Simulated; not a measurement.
Relaxation of a periodic cell of 13 atoms, LiZn₁₂ (host Zn, host structure hcp, interstitial Li), to a largest force component of 0.03 eV/Å in at most 60 steps.

All numbers below come from DFT LDA, scalar-relativistic, plane waves, PAW. Settings: cutoff 420 eV, k mesh 4x3x3, fermi-dirac smearing 0.1 eV, no spin polarisation.

```xyz
13
Lattice="5.3200 0.0000 0.0000 -3.9900 6.9109 0.0000 0.0000 0.0000 4.9370" Properties=species:S:1:pos:R:3
Zn 0.000 0.000 0.000
Zn 0.000 1.536 2.468
Zn -1.330 2.304 0.000
Zn -1.330 3.839 2.468
Zn -2.660 4.607 0.000
Zn -2.660 6.143 2.468
Zn 2.660 0.000 0.000
Zn 2.660 1.536 2.468
Zn 1.330 2.304 0.000
Zn 1.330 3.839 2.468
Zn 0.000 4.607 0.000
Zn 0.000 6.143 2.468
Li 1.310 0.728 6.109
```

**Question.** Where does it end, and by what steps?

**Answer.** The forces met the threshold. Limits of this set-up: coarse k mesh, a small cell, in which the defect meets its images, a typed lattice constant that wasn't relaxed here. After 17 steps the energy has fallen by 3.593 eV; Zn2 moved furthest, 1.41 Å. Parted: Zn1–Zn9 (2.66 → 4.22 Å), Zn2–Zn12 (2.66 → 4.22 Å). Joined: Zn1–Zn8 (3.94 → 2.88 Å), Zn2–Zn7 (3.94 → 2.87 Å), Zn3–Zn10 (3.94 → 2.77 Å), Zn3–Li13 (3.29 → 2.77 Å), Zn4–Zn9 (3.94 → 2.58 Å), Zn4–Li13 (4.24 → 2.94 Å).

| step | energy less start (eV) | largest force component (eV/Å) | accepted |
| --- | --- | --- | --- |
| 0 | 0.0000 | 2.208 | yes |
| 1 | -0.9510 | 1.469 | yes |
| 2 | -2.1154 | 0.536 | yes |
| 3 | -2.5060 | 0.174 | yes |
| 4 | -2.6482 | 0.117 | yes |
| 5 | -2.7528 | 0.140 | yes |
| 6 | -2.8160 | 0.143 | yes |
| 7 | -2.8997 | 0.106 | yes |
| 8 | -2.9776 | 0.125 | yes |
| 9 | -3.0342 | 0.073 | yes |
| 10 | -3.0848 | 0.126 | yes |
| 11 | -3.1470 | 0.109 | yes |
| 12 | -3.1878 | 0.227 | yes |
| 13 | -3.2734 | 0.145 | yes |
| 14 | -3.3778 | 0.182 | yes |
| 15 | -3.4850 | 0.204 | yes |
| 16 | -3.5854 | 0.045 | yes |
| 17 | -3.5932 | 0.018 | yes |

```xyz
13
Lattice="5.3200 0.0000 0.0000 -3.9900 6.9109 0.0000 0.0000 0.0000 4.9370" Properties=species:S:1:pos:R:3
Zn -0.571 -0.246 -1.161
Zn 0.774 1.780 3.624
Zn -1.610 2.324 -0.298
Zn -1.012 3.377 1.985
Zn -2.785 5.068 0.471
Zn -2.177 6.113 2.753
Zn 2.606 0.131 0.157
Zn 2.911 1.396 2.288
Zn 1.268 2.978 0.843
Zn 1.991 3.914 3.162
Zn -0.449 4.522 -0.697
Zn 0.264 5.463 1.625
Li 0.098 0.765 6.169
```

Whether the end is a true minimum wasn't checked by a vibrational analysis.

Time of the run: 80 s on 4 threads of Intel(R) Xeon(R) Platinum 8488C (Sapphire Rapids), with other jobs on the host, peak memory 0.81 GiB.
